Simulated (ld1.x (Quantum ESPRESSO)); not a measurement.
**Scattering properties, TM potential for bismuth (Bi)**

- Element: bismuth
- Generator: ld1.x (Quantum ESPRESSO) 7.5
- Type: norm-conserving Troullier–Martins (Kleinman–Bylander form)
- Functional: revPBE
- Relativity: scalar-relativistic
- Frozen core: [Kr] 4d10 4f14
- Valence charge: 23
- Reference configuration: 5s2 5p6 5d10 6s2 6p3
- Partial waves: 5s (bound): rc 1.40 bohr; 5p (bound): rc 1.20 bohr; 5d (bound): rc 1.65 bohr
- Local potential: all-electron potential smoothed inside 1.35 bohr (lloc = -1)
- Core correction: a·sin(br)/r model core inside 1.20 bohr

Occupied shells without a wave of their own: 6p, 6s. They enter only through the test configuration that unscreens the potential, and ld1.x also counts them in the model core charge.

The phase is arctan(r·u′/u) with u = r·R(r), unwrapped; energies in Ry, scanned from -14 to 5 Ry. A pole is an energy at which the radial function vanishes at the test radius. The pseudo phase is shifted by a multiple of π to meet the all-electron one at the reference energy, and phase errors are pseudo minus all-electron; the curves can meet again beyond the range given. Levels narrower than the energy grid can be missing from the lists of poles.

**Question.** For each channel, where are the poles, and over which energies does the pseudopotential scatter like the atom?

**Answer.**

```
channel  radius (bohr)  reference energy (Ry)  poles, all-electron  poles, pseudo  unbroken range about the reference energy with phases within 0.05 rad  phase error 1 Ry above the reference energy (rad)
      s           1.80                 -11.59               -11.48   -11.48, 3.77                                                             below -2.1                                             +0.000
      p           1.80                  -7.04                -6.71          -6.71                                                        the whole range                                             +0.000
      d           1.80                  -1.99                -0.83          -0.83                                                              below 4.9                                             -0.000
```

The potential misses its own reference levels by up to 0.9 eV. ld1.x takes every shell without a wave as core, so the model core holds the 6p, 6s electrons as well and exchange and correlation see them twice. This cancels in the reference configuration, but the file is broken for other ones, and its errors say nothing about a proper core correction.

Phases in the d channel:

```json
{"E (Ry)": "-14.00", "all-electron": "1.415", "pseudo": "1.415"}
{"E (Ry)": "-13.52", "all-electron": "1.412", "pseudo": "1.412"}
{"E (Ry)": "-13.04", "all-electron": "1.408", "pseudo": "1.408"}
{"E (Ry)": "-12.56", "all-electron": "1.405", "pseudo": "1.405"}
{"E (Ry)": "-12.08", "all-electron": "1.401", "pseudo": "1.401"}
{"E (Ry)": "-11.60", "all-electron": "1.397", "pseudo": "1.397"}
{"E (Ry)": "-11.12", "all-electron": "1.392", "pseudo": "1.392"}
{"E (Ry)": "-10.64", "all-electron": "1.387", "pseudo": "1.387"}
{"E (Ry)": "-10.16", "all-electron": "1.382", "pseudo": "1.382"}
{"E (Ry)": "-9.68", "all-electron": "1.376", "pseudo": "1.376"}
{"E (Ry)": "-9.20", "all-electron": "1.370", "pseudo": "1.370"}
{"E (Ry)": "-8.72", "all-electron": "1.363", "pseudo": "1.363"}
{"E (Ry)": "-8.24", "all-electron": "1.355", "pseudo": "1.355"}
{"E (Ry)": "-7.76", "all-electron": "1.345", "pseudo": "1.345"}
{"E (Ry)": "-7.28", "all-electron": "1.335", "pseudo": "1.335"}
{"E (Ry)": "-6.80", "all-electron": "1.322", "pseudo": "1.322"}
{"E (Ry)": "-6.32", "all-electron": "1.307", "pseudo": "1.307"}
{"E (Ry)": "-5.84", "all-electron": "1.288", "pseudo": "1.288"}
{"E (Ry)": "-5.36", "all-electron": "1.264", "pseudo": "1.264"}
{"E (Ry)": "-4.88", "all-electron": "1.232", "pseudo": "1.232"}
{"E (Ry)": "-4.40", "all-electron": "1.186", "pseudo": "1.186"}
{"E (Ry)": "-3.92", "all-electron": "1.113", "pseudo": "1.113"}
{"E (Ry)": "-3.44", "all-electron": "0.978", "pseudo": "0.977"}
{"E (Ry)": "-2.96", "all-electron": "0.649", "pseudo": "0.648"}
{"E (Ry)": "-2.48", "all-electron": "-0.287", "pseudo": "-0.288"}
{"E (Ry)": "-2.00", "all-electron": "-1.122", "pseudo": "-1.122"}
{"E (Ry)": "-1.52", "all-electron": "-1.408", "pseudo": "-1.408"}
{"E (Ry)": "-1.04", "all-electron": "-1.534", "pseudo": "-1.534"}
{"E (Ry)": "-0.56", "all-electron": "-1.608", "pseudo": "-1.608"}
{"E (Ry)": "-0.08", "all-electron": "-1.659", "pseudo": "-1.659"}
{"E (Ry)": "0.40", "all-electron": "-1.699", "pseudo": "-1.700"}
{"E (Ry)": "0.88", "all-electron": "-1.735", "pseudo": "-1.736"}
{"E (Ry)": "1.36", "all-electron": "-1.769", "pseudo": "-1.771"}
{"E (Ry)": "1.84", "all-electron": "-1.804", "pseudo": "-1.807"}
{"E (Ry)": "2.32", "all-electron": "-1.843", "pseudo": "-1.847"}
{"E (Ry)": "2.80", "all-electron": "-1.888", "pseudo": "-1.894"}
{"E (Ry)": "3.28", "all-electron": "-1.943", "pseudo": "-1.952"}
{"E (Ry)": "3.76", "all-electron": "-2.015", "pseudo": "-2.028"}
{"E (Ry)": "4.24", "all-electron": "-2.114", "pseudo": "-2.136"}
{"E (Ry)": "4.72", "all-electron": "-2.259", "pseudo": "-2.299"}
```

Cost: the calculation behind this took 1.6 s of wall time on one thread (processor not recorded).
